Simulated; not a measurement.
C$_{6}$H$_{13}$O$_{3}$, doublet, at a GFN2-xTB geometry. Base run: R2SCAN/pcseg-1 run with an electronic-structure code.

Geometry (Å):
```xyz
22

C      3.9546     0.5401    -0.8143
O      3.2979    -0.5727    -0.3807
C      1.8971    -0.5173    -0.4210
C      1.3418     0.3962     0.6925
O     -0.0329     0.6474     0.5751
C     -0.8661    -0.4117     0.9938
C     -2.3179     0.0056     0.7891
O     -2.6970    -0.2967    -0.5315
C     -3.9834     0.1641    -0.8520
H      5.0207     0.4302    -0.8092
H      3.4679     1.1896    -1.5217
H      1.5428    -0.1382    -1.3892
H      1.5539    -1.5462    -0.2883
H      1.5825    -0.0366     1.6745
H      1.8317     1.3712     0.6080
H     -0.6820    -0.6303     2.0568
H     -0.6835    -1.3191     0.4059
H     -2.4059     1.0849     0.9785
H     -2.9668    -0.5315     1.4992
H     -4.0499     1.2555    -0.7631
H     -4.1707    -0.1284    -1.8829
H     -4.7422    -0.2879    -0.1999
```
Charge 0, spin multiplicity 2.
Orbitals are unrestricted.
All else is at the program's defaults.
Base energy -461.65917 Eh.

The base run was repeated with changes; each row names its change, and settings that it needs were set with it.

```
change                                                            ΔE vs base (µEh)
----------------------------------------------------------------  ----------------
base                                                                           0.0
point_charge = charge:1.0 position_ang:-8.0248, -1.658, 2.1175                1942
fitting.mean_field = cc-pVTZ-JKFIT                                            -173
point_charge = charge:0.5 position_ang:-3.0005, -0.9857, -7.7101              -509
lower_state_search = full                                                      0.0
final_grid = 14, 28, 59                                                        9.4
final_grid = 10, 20, 41                                                        3.1
lower_state_search = light                                                     0.0
accuracy = high                                                                8.6
forces = on                                                                    0.0
final_grid = 4, 8, 17                                                        -7277
```
